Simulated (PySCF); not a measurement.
Isomers of C4H12OP2.

All values: PBE0/pcSseg-1 (PySCF) at GFN2-xTB geometries, gas phase, one conformer each.

Question: Rank by the highest Hirshfeld charge on any atom, highest value first.
A. `[CH3:1][CH2:2][P@@H:3](=[O:4])[CH2:5][CH2:6][PH2:7]` with C1–C2–P3–O4 177°, C2–P3–C5–C6 -170°, P3–C5–C6–P7 -54°, C5–C6–P7–H -78° and -171°
B. `[CH3:1][O:2][CH2:3][P:4]([CH3:5])[CH2:6][PH2:7]` with C1–O2–C3–P4 -75°, O2–C3–P4–C5 -166°, C3–P4–C6–P7 53°, P4–C6–P7–H 55° and 146°
C. `[CH3:1][C:2]([CH3:3])([CH3:4])[P@H:5](=[O:6])[PH2:7]` with C2–P5–P7–H 94° and -174°
D. `[CH3:1][P:2]([CH3:3])[CH2:4][P@H:5]([CH3:6])=[O:7]` with C1–P2–C4–P5 32°, P2–C4–P5–C6 -179°

Answer: D (+0.415 e), A (+0.395 e), C (+0.356 e), B (+0.139 e).

All values together:

```csv
SMILES,μ (D),HOMO (eV),LUMO (eV),lowest IAO charge (e),highest IAO charge (e),lowest Hirshfeld charge (e),highest Hirshfeld charge (e)
CC[P@@H](=O)CCP,4.31,-7.19,0.43,-0.929 (O),+1.405 (P),-0.402 (O),+0.395 (P)
CC(C)(C)[P@H](=O)P,2.99,-7.21,0.05,-0.916 (O),+1.209 (P),-0.396 (O),+0.356 (P)
CP(C)C[P@H](C)=O,2.88,-6.50,0.84,-0.928 (O),+1.418 (P),-0.389 (O),+0.415 (P)
COCP(C)CP,1.98,-6.40,0.73,-0.619 (C),+0.466 (P),-0.164 (C),+0.139 (P)
```

Conformers: `[CH3:1][CH2:2][P@@H:3](=[O:4])[CH2:5][CH2:6][PH2:7]` with C1–C2–P3–O4 177°, C2–P3–C5–C6 -170°, P3–C5–C6–P7 -54°, C5–C6–P7–H -78° and -171°; `[CH3:1][C:2]([CH3:3])([CH3:4])[P@H:5](=[O:6])[PH2:7]` with C2–P5–P7–H 94° and -174°; `[CH3:1][P:2]([CH3:3])[CH2:4][P@H:5]([CH3:6])=[O:7]` with C1–P2–C4–P5 32°, P2–C4–P5–C6 -179°; `[CH3:1][O:2][CH2:3][P:4]([CH3:5])[CH2:6][PH2:7]` with C1–O2–C3–P4 -75°, O2–C3–P4–C5 -166°, C3–P4–C6–P7 53°, P4–C6–P7–H 55° and 146°.

Cost: 4 timed runs behind this (PBE0/pcSseg-1 NMR shielding; inputs of 19 atoms) took 35 s to 2.1 min of wall time each, on one thread of Arm Neoverse N1 or Intel Xeon Platinum 8488C (where recorded). Some hosts were shared with other jobs, which can slow a run.
